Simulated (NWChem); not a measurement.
System meant: CH7GaO2; SMILES of its parts CO.[OH][GaH2]

NWChem input:

```
start job
memory heap 200 mb stack 900 mb global 1100 mb
geometry units angstroms noautoz
  Ga    -0.446387     0.662308    -0.079444
  H     -1.101533     1.448115     1.119791
  H     -1.076719     0.228084    -1.457099
  O      1.432228     0.781231    -0.192344
  H      1.820153     1.440814     0.410288
  C      0.054071    -2.439885    -0.035273
  O      0.223270    -1.223261     0.697134
  H      0.148684    -2.285256    -1.132146
  H     -0.959752    -2.827539     0.180177
  H      0.797286    -3.194179     0.296931
  H      1.110211    -0.782420     0.477054
end
basis spherical
  * library def2-svp
end
dft
  xc pbe0
  iterations 4
  mulliken
end
task dft energy
```

End of the output:

```
    Atom       Charge   Shell Charges
 -----------   ------   -------------------------------------------------------
    1 Ga  31    30.83   2.00  2.00  1.94  0.68  0.32  5.99  5.84  1.05  0.65  7.79  2.03  0.57
    2 H    1     1.10   0.60  0.48  0.02
    3 H    1     1.10   0.60  0.48  0.02
    4 O    8     8.26   1.97  0.89  0.62  2.68  2.08  0.01
    5 H    1     0.92   0.56  0.18  0.18
    6 C    6     5.93   1.96  0.58  0.31  1.82  1.14  0.12
    7 O    8     8.05   1.97  0.88  0.57  2.69  1.91  0.02
    8 H    1     0.97   0.64  0.26  0.07
    9 H    1     0.97   0.64  0.26  0.06
   10 H    1     0.97   0.65  0.26  0.06
   11 H    1     0.90   0.50  0.20  0.20

 center of mass
 --------------
 x =  -0.04673784 y =   0.16968525 z =   0.01177887

 moments of inertia (a.u.)
 ------------------
         637.149695586719           0.000000000000          -0.000000000002
           0.000000000000         240.931728602633          -0.000000000001
          -0.000000000002          -0.000000000001         790.473718635210

     Multipole analysis of the density
     ---------------------------------

     L   x y z        total         alpha         beta         nuclear
     -   - - -        -----         -----         ----         -------
     0   0 0 0     -0.000000    -30.000000    -30.000000     60.000000

     1   1 0 0      0.126082      0.063041      0.063041     -0.000000
     1   0 1 0     -0.670054     -0.335027     -0.335027     -0.000000
     1   0 0 1      0.167740      0.083870      0.083870      0.000000

     2   2 0 0    -27.278361    -69.689965    -69.689965    112.101569
     2   1 1 0      1.052984     -2.213196     -2.213196      5.479376
     2   1 0 1      2.075668     -0.501170     -0.501170      3.078008
     2   0 2 0    -22.374437   -180.422130   -180.422130    338.469823
     2   0 1 1      1.706871     -3.583026     -3.583026      8.872923
     2   0 0 2    -29.324603    -30.856345    -30.856345     32.388087

 ------------------------------------------------------------------------
 dft energy failed                                                                                  0
 ------------------------------------------------------------------------
 ------------------------------------------------------------------------
  current input line :
    24: task dft energy
 ------------------------------------------------------------------------
 ------------------------------------------------------------------------
 This type of error is most commonly associated with calculations not reaching convergence criteria
 ------------------------------------------------------------------------
 For more information see the NWChem manual at https://nwchemgit.github.io

0:dft energy failed:Received an Error in Communication
```

### Question
Find the fault in this run and fix the input.

### Answer
Convergence was not reached. Cause: the SCF was allowed too few iterations. This input runs:
```
start job
memory heap 200 mb stack 900 mb global 1100 mb
geometry units angstroms noautoz
  Ga    -0.446387     0.662308    -0.079444
  H     -1.101533     1.448115     1.119791
  H     -1.076719     0.228084    -1.457099
  O      1.432228     0.781231    -0.192344
  H      1.820153     1.440814     0.410288
  C      0.054071    -2.439885    -0.035273
  O      0.223270    -1.223261     0.697134
  H      0.148684    -2.285256    -1.132146
  H     -0.959752    -2.827539     0.180177
  H      0.797286    -3.194179     0.296931
  H      1.110211    -0.782420     0.477054
end
basis spherical
  * library def2-svp
end
dft
  xc pbe0
  iterations 150
  mulliken
end
task dft energy
```
It converges to -2116.77576 Ha (PBE0/def2-SVP).
